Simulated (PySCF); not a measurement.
# Correlation energy of Rn³⁺ (radon, charge +3)

[Xe] 4f14 5d10 6s2 6p3, high-spin 4S determinant. Calculation: PySCF 2.14, in aug-cc-pwCVTZ-PP with ECP60MDF (8s7p6d4f1g, 96 functions); a scalar-relativistic core potential. Frozen: 5s2 5p6 5d10; 5 electrons correlated.

| level | correlation energy (mhartree) |
| --- | --- |
| CCSD | -68.73 |
| (T) | -1.43 |
| CCSD(T) | -70.16 |

Diagnostics: T1 = 0.0019, D1 = 0.0050, largest double amplitude 0.036.

Spin-orbit coupling is strong in this species (close to jj coupling), so the high-spin LS determinant is a model state, not a physical level.

Cost of the coupled-cluster step: about 27 core-seconds, for 5 correlated electrons.

Iterations:

```
CC2 = 0
CCSD nocc = (np.int64(4), np.int64(1)), nmo = (87, 87)
frozen orbitals [[0, 1, 2, 3, 4, 5, 6, 7, 8], [0, 1, 2, 3, 4, 5, 6, 7, 8]]
max_cycle = 100
direct = 0
conv_tol = 1e-08
conv_tol_normt = 1e-06
diis_space = 8
diis_start_cycle = 0
Init t2, MP2 energy = -0.0593216684425417
Init E_corr(UCCSD) = -0.0593216684815521
cycle = 1  E_corr(UCCSD) = -0.0669520568376942  dE = -0.00763038836  norm(t1,t2) = 0.0242705
cycle = 2  E_corr(UCCSD) = -0.0683155473699512  dE = -0.00136349053  norm(t1,t2) = 0.00578438
cycle = 3  E_corr(UCCSD) = -0.0687339405575532  dE = -0.000418393188  norm(t1,t2) = 0.00170098
cycle = 4  E_corr(UCCSD) = -0.0687264710294222  dE = 7.46952813e-06  norm(t1,t2) = 0.000168875
cycle = 5  E_corr(UCCSD) = -0.0687263737605723  dE = 9.72688499e-08  norm(t1,t2) = 1.52125e-05
cycle = 6  E_corr(UCCSD) = -0.0687263781854949  dE = -4.42492262e-09  norm(t1,t2) = 1.30601e-06
cycle = 7  E_corr(UCCSD) = -0.0687263810406822  dE = -2.85518727e-09  norm(t1,t2) = 1.60369e-07
UCCSD converged
E(UCCSD) = -285.5127365044889  E_corr = -0.06872638104068216
UCCSD(T) correction = -0.00142873822065593
```

Spin-orbit coupling is strong in this species, so the high-spin LS determinant is a model state.
